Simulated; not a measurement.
Results of a calculation; reference values are marked as such.
Q: Species: Np V. Configuration: [Rn] 5f3 (the NIST ground configuration). Level of theory: Dirac Kohn-Sham, PBE, spin-unpolarised, spherical densities, point nucleus; open shells are shared between the two j in proportion to 2j + 1 (a radial shooting solver on a logarithmic mesh with Libxc functionals). Some entries of the table are withheld. Estimate them.

orbital,occ.,eigenvalue (Ry),<r> (bohr),r(max) (bohr)
1s1/2,2,-8744.728,(1),0.007950
2s1/2,2,(2),0.05555,0.04771
2p1/2,2,-1583.646,0.04493,0.03397
2p3/2,4,-1286.557,0.05531,0.04304
3s1/2,2,-418.2177,(3),(4)
3p1/2,2,-391.7141,0.1359,0.1247
3p3/2,4,-323.0595,0.1546,0.1427
3d3/2,4,-281.4805,0.1332,0.1097
3d5/2,6,-267.6459,0.1387,0.1144
4s1/2,2,-109.4687,0.3143,0.2998
4p1/2,2,-97.50899,0.3125,0.2957
4p3/2,4,-79.51010,0.3493,0.3305
4d3/2,4,-60.58221,0.3456,0.3181
4d5/2,6,-57.28540,0.3566,0.3281
4f5/2,6,-32.40277,0.3448,0.2784
4f7/2,8,-31.53539,0.3502,0.2827
5s1/2,2,-26.72362,0.6529,(5)
5p1/2,2,-22.04724,0.6785,0.6389
5p3/2,4,-17.72218,0.7570,0.7106
5d3/2,4,-10.88726,0.8436,0.7655
5d5/2,6,-10.24047,0.8709,0.7887
6s1/2,2,-6.36277,1.412,1.310
6p1/2,2,-4.95425,1.555,1.420
6p3/2,4,-4.17149,1.751,1.597
5f5/2,1.28571,-3.07466,1.264,0.9936
5f7/2,1.71429,-2.99350,1.289,1.012
6d3/2,0,-2.47796,2.268,2.002
6d5/2,0,-2.39735,2.338,2.068
7s1/2,0,-2.26973,2.999,2.849

A: 
(1) 1s1/2 <r> (bohr): 0.01342
(2) 2s1/2 eigenvalue (Ry): -1642.192
(3) 3s1/2 <r> (bohr): 0.1447
(4) 3s1/2 r(max) (bohr): 0.1348
(5) 5s1/2 r(max) (bohr): 0.6214

The calculation behind this took 0.25 s on one thread (processor not recorded).
